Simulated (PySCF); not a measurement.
This PySCF input asks for the NMR shieldings of `InChI=1S/C4H5.AsH3.FH.Ga.H/c1-3-4-2;;;;/h3H2,1H3;1H3;1H;;/q;;;+1;/p-1`; the geometry comes from GFN2-xTB.

```python
import basis_set_exchange as bse
import numpy as np
from pyscf import gto, dft
from pyscf.prop import nmr

atoms = """
C    -2.380911   -1.502095    0.205153
C    -2.372435   -0.499205   -0.949839
C    -1.109017    0.211168   -1.009460
C    -0.036528    0.772182   -1.040149
Ga    1.654693    1.722195   -0.932004
F     1.638746    3.278458   -0.133818
As    2.744715    0.267167    1.320903
H    -1.606469   -2.252451    0.061350
H    -3.345620   -2.001297    0.261164
H    -2.195780   -0.993959    1.149292
H    -2.534316   -1.018383   -1.899182
H    -3.177755    0.228707   -0.816343
H     2.898093    1.516646   -1.812553
H     2.473948   -0.730994    2.409310
H     3.196198    1.259426    2.337023
H     4.144838   -0.248620    1.196792
"""
names = dict.fromkeys(["C", "Ga", "F", "As", "H"], "pcSseg-1")
basis = {el: gto.basis.parse(bse.get_basis(n, elements=[el], fmt="nwchem")) for el, n in names.items()}
mol = gto.M(atom=atoms, basis=basis, charge=0, verbose=0)
mf = dft.RKS(mol, xc="PBE0")
mf.grids.level = 2
mf.grids.alignment = dft.numint.BLKSIZE   # the property module wants whole blocks of grid points
mf.conv_tol = 1e-9
mf.kernel()

calc = nmr.RKS(mf)   # GIAO
C = mf.mo_coeff
Co = C[:, mf.mo_occ > 0]
resp = mf.gen_response(singlet=True, hermi=2)
def vind(x):   # induced exchange potential for any number of trial vectors
    d = np.einsum("pi,xij,qj->xpq", C, 2 * x.reshape(-1, C.shape[1], Co.shape[1]), Co, optimize=True)
    return np.einsum("xpq,pi,qj->xij", resp(d - d.transpose(0, 2, 1)), C, Co, optimize=True).ravel()
mo1, _ = nmr.rhf.solve_mo1(calc, with_cphf=vind)
sigma = calc.kernel(mo1)
for i, s in enumerate(sigma):   # ppm
    w = np.linalg.eigvalsh((s + s.T) / 2)
    print("%2d %-2s iso %8.1f  s11 %8.1f  s22 %8.1f  s33 %8.1f" % (i, mol.atom_pure_symbol(i), w.mean(), *w))
```

Question: What does it print?

Answer: 
```
 0 C  iso    170.0  s11    157.7  s22    165.7  s33    186.5
 1 C  iso    170.3  s11    159.7  s22    169.1  s33    182.0
 2 C  iso     69.5  s11    -38.9  s22    -26.4  s33    273.8
 3 C  iso     94.5  s11      9.2  s22     12.7  s33    261.6
 4 Ga iso   1511.6  s11   1311.1  s22   1523.6  s33   1700.1
 5 F  iso    343.9  s11    235.2  s22    360.7  s33    435.7
 6 As iso   1929.3  s11   1871.2  s22   1937.9  s33   1978.9
 7 H  iso     30.5  s11     27.0  s22     29.0  s33     35.4
 8 H  iso     30.6  s11     26.0  s22     27.6  s33     38.2
 9 H  iso     30.4  s11     26.8  s22     29.3  s33     35.2
10 H  iso     29.4  s11     24.1  s22     28.3  s33     35.7
11 H  iso     29.3  s11     24.0  s22     28.4  s33     35.6
12 H  iso     26.6  s11     19.9  s22     21.9  s33     38.1
13 H  iso     28.6  s11     21.6  s22     22.2  s33     41.9
14 H  iso     28.9  s11     21.9  s22     23.0  s33     41.9
15 H  iso     28.9  s11     21.8  s22     22.6  s33     42.3
```

These numbers come from an equivalent density-fitted implementation of the same equations, which agrees with the script to about 0.01 ppm for H and up to a few tenths of a ppm for heavy atoms, so last digits may differ.

Relativistic effects, spin–orbit coupling among them, are left out; they matter for As, Ga and for the light atoms bonded to it.

Size and cost of the density-fitted run: 212 basis functions, 57 s wall time on 1 thread of an Arm Neoverse V1, shared host; peak memory 0.89 GiB.
